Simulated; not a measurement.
Effect of the nuclear size on the seaborgium ion Sg+, [Rn] 5f14 6d3 7s2. All-electron calculation, Dirac Kohn-Sham, PBE, spin-unpolarised, spherical densities, finite nucleus; open shells fill j = l - 1/2 first; Fermi nuclear charge, rms radius 5.97 fm. Program: a radial shooting solver on a logarithmic mesh with Libxc functionals. The rms radius is varied about that value; shifts are against it.

\begin{tabular}{lrrrrrrrrr}
rms radius (fm) & total energy shift (eV) & density at nucleus (e/bohr^3) & 1s1/2 shift (meV) & 2s1/2 shift (meV) & 6s1/2 shift (meV) & 6p1/2 shift (meV) & 7s1/2 shift (meV) & 6d3/2 shift (meV) & 7p1/2 (empty) shift (meV) \\ \hline
5.2566 & -327 & 2.272e+07 & -120000 & -23800 & -95.6 & -5.47 & -9.36 & 5.52 & 1.33 \\
5.6981 & -125 & 2.13e+07 & -45700 & -9050 & -36.4 & -2.09 & -3.57 & 2.10 & 0.506 \\
5.9666 & 0 & 2.053e+07 & 0.000 & 0.000 & 0.000 & 0.000 & 0.000 & 0.000 & 0.000 \\
6.4857 & 244 & 1.919e+07 & 89600 & 17700 & 71.3 & 4.14 & 6.98 & -4.12 & -0.989 \\
6.8855 & 435 & 1.829e+07 & 160000 & 31500 & 127 & 7.40 & 12.4 & -7.34 & -1.76 \\
\end{tabular}

Slopes of the eigenvalues against <r^2> in GHz/fm^2, as finite differences over the two radii next to the reference (eigenvalue slopes, not the field-shift constants of lines): 1s1/2 3410000, 2s1/2 674000, 6s1/2 2710, 6p1/2 157, 7s1/2 266, 6d3/2 -157, 7p1/2 (empty) -37.7.

Cost: 5 timed runs behind this needed 0.22 to 0.26 s of wall time each (median 0.23 s), on one thread (processor not recorded).
